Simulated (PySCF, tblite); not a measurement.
Isomers of C2H6ClSi4 (doublet state). Method: GFN2-xTB as coded in tblite; computed harmonic values from a numerical Hessian at the method's own geometry, unscaled. Against measured fundamentals such values can be off by several per cent, at times by over 20. Modes of hydrogen on silicon can be 10 to 20 % off. One conformer each. Open shells enter through the occupations alone, without spin polarisation, and single modes of such species can be off by tens of per cent.

Electronic energies: B3LYP/pcH-1 single points on the GFN2-xTB geometries (PySCF, gas phase).

```
                         SMILES  electronic energy, lowest = 0 (kcal/mol)
  C#C[Si@H]1[SiH2][SiH2][Si]1Cl                                       0.8
C#C[Si@@H]1[SiH][SiH2][Si@H]1Cl                                       1.7
  C#C[Si]1[SiH2][SiH2][Si@H]1Cl                                       0.0
C#C[Si@@H]1[SiH2][SiH][Si@H]1Cl                                       1.8
```

Q: How do GFN2-xTB zero-point energies change the relative energies?

A: 
```json
{"SMILES": "C#C[Si]1[SiH2][SiH2][Si@H]1Cl", "ZPE (kcal/mol)": "38.1", "of it from modes above 1550 cm⁻¹": "23.4", "electronic (kcal/mol)": "0.0", "with ZPE, lowest = 0 (kcal/mol)": "0.0", "lowest mode (cm⁻¹)": "23", "rings": "1"}
{"SMILES": "C#C[Si@H]1[SiH2][SiH2][Si]1Cl", "ZPE (kcal/mol)": "38.2", "of it from modes above 1550 cm⁻¹": "23.4", "electronic (kcal/mol)": "0.8", "with ZPE, lowest = 0 (kcal/mol)": "0.8", "lowest mode (cm⁻¹)": "32", "rings": "1"}
{"SMILES": "C#C[Si@@H]1[SiH][SiH2][Si@H]1Cl", "ZPE (kcal/mol)": "37.8", "of it from modes above 1550 cm⁻¹": "23.2", "electronic (kcal/mol)": "1.7", "with ZPE, lowest = 0 (kcal/mol)": "1.3", "lowest mode (cm⁻¹)": "40", "rings": "1"}
{"SMILES": "C#C[Si@@H]1[SiH2][SiH][Si@H]1Cl", "ZPE (kcal/mol)": "37.6", "of it from modes above 1550 cm⁻¹": "23.2", "electronic (kcal/mol)": "1.8", "with ZPE, lowest = 0 (kcal/mol)": "1.3", "lowest mode (cm⁻¹)": "37", "rings": "1"}
```

The zero-point energies span 0.6 kcal/mol, from `C#C[Si@@H]1[SiH2][SiH][Si@H]1Cl` to `C#C[Si@H]1[SiH2][SiH2][Si]1Cl`. The order is unchanged, ties at the printed digit aside.

Q: And how do the electronic energies of GFN2-xTB itself compare?

A: `C#C[Si]1[SiH2][SiH2][Si@H]1Cl` 0.0; `C#C[Si@H]1[SiH2][SiH2][Si]1Cl` 0.5; `C#C[Si@@H]1[SiH][SiH2][Si@H]1Cl` 3.2; `C#C[Si@@H]1[SiH2][SiH][Si@H]1Cl` 3.7 kcal/mol, lowest = 0. Against the energies above, taken from the same isomer `C#C[Si]1[SiH2][SiH2][Si@H]1Cl`, the largest difference is 1.9 kcal/mol.

Q: What do entropy and thermal enthalpy add at 298.15 K and 1 bar (rigid rotor, harmonic oscillator, one conformer each)?

A: 
```csv
SMILES,point group,symmetry number,S (cal/(mol K)),H − H(0) (kcal/mol),ZPE + H − H(0) − TS (kcal/mol)
C#C[Si@H]1[SiH2][SiH2][Si]1Cl,C1,1,113.6,8.53,12.8
C#C[Si@@H]1[SiH][SiH2][Si@H]1Cl,C1,1,112.8,8.51,12.7
C#C[Si@@H]1[SiH2][SiH][Si@H]1Cl,C1,1,113.5,8.59,12.4
```

S holds R ln(2S + 1) for the spin.

Not tabulated: `C#C[Si]1[SiH2][SiH2][Si@H]1Cl` (lowest mode only 23 cm⁻¹).

Wall times with 13 atoms in the input: PySCF (4 runs), 92 s to 3.9 min each. They ran on one thread of various Arm Neoverse and Intel Xeon processors. Each time covers all that its run computed. The hosts were shared with other jobs.
